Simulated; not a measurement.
Species: neutral rhenium. Configuration: [Xe] 4f14 5d5 6s2. Method: scalar-relativistic Kohn-Sham, r2SCAN, spin-polarised, spherical densities, finite nucleus; open shells are filled with parallel spins first (spin-orbit coupling, left out, can overturn this in heavy ions); meta-GGA in the generalised Kohn-Sham scheme; Fermi nuclear charge, rms radius 5.3698 fm; computed with a radial shooting solver on a logarithmic mesh with Libxc functionals.

Unscreened Slater integrals over Kohn-Sham orbitals (eV). They are taken over the spin-up orbitals. Empty in this configuration: 6p.

integral     value
F0(5d,5d)   13.212
F2(5d,5d)   6.6820
F4(5d,5d)   4.3531
F0(5d,6s)   9.7547
G2(5d,6s)   2.7371
F0(5d,4f)   17.419
F2(5d,4f)   3.7925
F4(5d,4f)   1.7434
G1(5d,4f)   1.3860
G3(5d,4f)   1.2175
G5(5d,4f)  0.95112
F0(5d,5p)   15.624
F2(5d,5p)   7.3622
G1(5d,5p)   8.6301
G3(5d,5p)   5.2908
F0(5d,6p)   7.1660
F2(5d,6p)   2.2190
G1(5d,6p)   1.2530
G3(5d,6p)  0.92488
F0(6s,6s)   8.3700
F0(6s,4f)   11.082
G3(6s,4f)  0.32217
F0(6s,5p)   10.482
G1(6s,5p)  0.79802
F0(6s,6p)   6.6143
G1(6s,6p)   3.6879
F0(4f,4f)   43.051
F2(4f,4f)   20.921
F4(4f,4f)   13.224
F6(4f,4f)   9.5425
F0(4f,5p)   24.709
F2(4f,5p)   7.7759
G2(4f,5p)   3.3277
G4(4f,5p)   2.7012
F0(4f,6p)   7.7110
F2(4f,6p)  0.63039
G2(4f,6p)  0.15064
G4(4f,6p)  0.13637
F0(5p,5p)   20.119
F2(5p,5p)   10.827
F0(5p,6p)   7.4536
F2(5p,6p)   1.4011
G0(5p,6p)  0.24498
G2(5p,6p)  0.32413
F0(6p,6p)   5.6594
F2(6p,6p)   2.9142

Derived for the open shells (J is the average intra-shell exchange parameter used in DFT+U). 5d: Racah B = F2/49 - 5 F4/441 = 0.08701 eV, C = 35 F4/441 = 0.3455 eV, C/B = 3.97, F4/F2 = 0.651, J = (F2 + F4)/14 = 0.7882 eV.

Time and hardware: the calculation behind this took 0.3 s (wall time) on one thread (processor not recorded).
